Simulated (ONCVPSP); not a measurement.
**U: ONCV pseudisation with LDA (Perdew-Zunger), fully relativistic reference atom.**

| Property | Result |
| --- | --- |
| Element | U |
| Generator | ONCVPSP 4.0.1 |
| Type | optimised norm-conserving Vanderbilt (ONCV) |
| Functional | LDA (Perdew-Zunger) |
| Relativity | fully relativistic |
| Frozen core | [Xe] 4f14 5d10 |
| Valence charge | 14 |
| Reference configuration | 5f3 6s2 6p6 6d1 7s2 |
| Partial waves | 6s+7s: rc 2.80 bohr, ncon 5, nbas 10, qcut 5.2 1/bohr, 2 projectors; 6p: rc 0.75 bohr, ncon 4, nbas 9, qcut 10.8 1/bohr, 2 projectors, debl 3.9 Ha; 6d: rc 4.00 bohr, ncon 4, nbas 8, qcut 4.2 1/bohr, 2 projectors, debl 2.9 Ha; 5f: rc 1.95 bohr, ncon 4, nbas 8, qcut 9.7 1/bohr, 2 projectors, debl 1.1 Ha |
| Local potential | polynomial inside 0.75 bohr (lpopt 5, dvloc0 6 Ha) |
| Core correction | none |

Open shells are filled in proportion to 2j + 1.

All-electron outer shells of the reference configuration (LDA (Perdew-Zunger), scalar-relativistic, ld1.x):

```csv
shell,level (eV),outermost node (bohr),outermost maximum (bohr)
5d,-99.00,0.43,0.80
6s,-48.09,0.78,1.35
6p,-23.37,0.89,1.61
7s,-4.40,1.75,3.46
5f,-3.48,0.44,1.07
6d,-2.47,1.07,2.41
7p,-1.22,2.22,4.97
```

Question: Does this generation succeed?

Answer: No. ONCVPSP 4.0.1 stopped with "oncvpsp_r: lschvkbb convergence ERROR, n= 2 l= 1": the bound-state solver with the separable projectors failed. The 6p radius of 0.75 bohr lies inside the outermost node of the all-electron wave at 0.89 bohr.

Run time: the ONCVPSP run behind this lasted 5.8 s of wall time on one thread (processor not recorded).
